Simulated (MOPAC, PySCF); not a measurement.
C₃H₈Si, SMILES `C1[SiH](C1)C`, neutral singlet in the gas phase. 

Cartesian coordinates (Å):
```xyz
12

C      1.8530     0.2126    -0.0554
Si     0.1734    -0.1739     0.6494
C     -1.3349     0.6704     0.0069
C     -1.1787    -0.8094    -0.4316
H      2.3280     1.0342     0.4854
H      2.5125    -0.6564    -0.0017
H      1.7568     0.5041    -1.1035
H      0.1737    -0.5947     2.0694
H     -2.1630     0.8851     0.6744
H     -1.2379     1.4106    -0.7816
H     -1.9107    -1.5045    -0.0337
H     -0.9864    -0.9725    -1.4877
```
Charge 0, spin multiplicity 1.

All levels are single points at this geometry (PBE0-D3(BJ)/def2-TZVP); Pople sets use spherical d functions. Orbital energies aren't observables, and empty levels follow the basis.

```tsv
level	HOMO (eV)	LUMO (eV)	gap (eV)	dipole (D)	vertical IE, Delta-SCF (eV)
PBE-D3(BJ)/def2-TZVP in PySCF	-5.52	0.06	5.58	0.80	8.65
PBE0-D3(BJ)/def2-TZVP in PySCF	-6.65	0.88	7.53	0.84	8.73
ωB97X-D3(BJ)/def2-TZVP in PySCF	-9.03	2.76	11.79	0.89	8.88
B3LYP/LANL2DZ in PySCF	-6.54	1.23	7.77	0.73	–
BP86/6-31G* in PySCF	-5.37	0.56	5.93	0.74	–
M06-2X/6-31G* in PySCF	-7.56	2.16	9.71	0.73	–
PBE/6-31G* in PySCF	-5.28	0.61	5.89	0.74	8.52
SVWN5/6-31G* in PySCF	-5.35	0.48	5.83	0.76	8.66
HF/STO-3G in PySCF	-7.35	11.08	18.43	1.16	–
AM1 in MOPAC	-9.68	0.84	10.52	0.63	–
PM3 in MOPAC	-9.03	0.46	9.48	0.52	–
PM6 in MOPAC	-8.60	0.50	9.10	1.70	–
PM7 in MOPAC	-9.91	0.46	10.37	0.81	–
```
